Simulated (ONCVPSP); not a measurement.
**Sr: ONCV pseudisation with PBE, scalar-relativistic reference atom.**

The input file (ONCVPSP 4.0.1):

```
# ATOM AND REFERENCE CONFIGURATION
# atsym  z   nc   nv     iexc    psfile
  Sr 38.00    7    2        4      upf
#
#   n    l    f
    1    0    2.00
    2    0    2.00
    2    1    6.00
    3    0    2.00
    3    1    6.00
    3    2   10.00
    4    0    2.00
    4    1    6.00
    5    0    2.00
#
# PSEUDOPOTENTIAL AND OPTIMIZATION
# lmax
    2
#
#   l,   rc,      ep,       ncon, nbas, qcut
    0    3.15    0.00    3    6    2.30
    1    1.50    0.00    4    9    5.20
    2    2.80    0.02    4    7    3.50
#
# LOCAL POTENTIAL
# lloc, lpopt,  rc(5),   dvloc0
    4    5    1.15    2.00
#
# VANDERBILT-KLEINMAN-BYLANDER PROJECTORs
# l, nproj, debl
    0    2    0.70
    1    1    0.70
    2    2    2.80
#
# MODEL CORE CHARGE
# icmod, fcfact, rcfact
    3    3.50    1.20
#
# LOG DERIVATIVE ANALYSIS
# epsh1, epsh2, depsh
   -2.00    5.00    0.02
#
# OUTPUT GRID
# rlmax, drl
    6.00    0.01
#
# TEST CONFIGURATIONS
# ncnf
    4
# nvcnf
#   n    l    f
    2
    4    1    6.00
    5    0    1.00
#
    2
    4    1    6.00
    5    0    0.00
#
    2
    4    1    6.00
    5    0    1.50
#
    3
    4    1    6.00
    5    0    1.50
    4    2    0.50
#
```

Command:

```bash
oncvpsp.x < Sr.dat > Sr.out
```

Resulting log (shortened: citation, most of the input echo, consistency checks and plot data are left out):

```
ONCVPSP  (Optimized Norm-Conservinng Vanderbilt PSeudopotential)
scalar-relativistic version 4.0.1

#   n    l    f        energy (Ha)
    1    0    2.00    -5.8568928E+02
    2    0    2.00    -7.9306058E+01
    2    1    6.00    -7.0466507E+01
    3    0    2.00    -1.2266173E+01
    3    1    6.00    -9.4134686E+00
    3    2   10.00    -4.7044724E+00
    4    0    2.00    -1.5030625E+00
    4    1    6.00    -8.3869822E-01
    5    0    2.00    -1.2958662E-01

Reference configufation results
  iterations    20
  all-electron total energy (Ha)   -3.17949285D+03

Begin loop to  construct optimized pseudo wave functions
and semi-local pseudopoentials for all angular momenta

   Wellstate for l =  0  n =  6
     eigenvalue =   0.5704
     asymptotic potential =   1.0704
     half-point radius =  5.4577

Calculating optimized projector #   1

 for l=   0

    Fraction of norm inside rc  0.224059
    Optimizing pswf for qcut=   2.29 a_B^-1,  ecut=   2.63 Ha
    Residual kinetic energy error=  1.20D-05 Ha
 ERROR pspot:  first pseudo wave function has node,          program will stop
 ERROR pspot: try changing psp parameters for this l
```

The run stopped because the optimised pseudo-wave of the first projector has a node, so the radial equation cannot be inverted for a potential.

The run took about 0.55 s on one core of a shared server CPU.
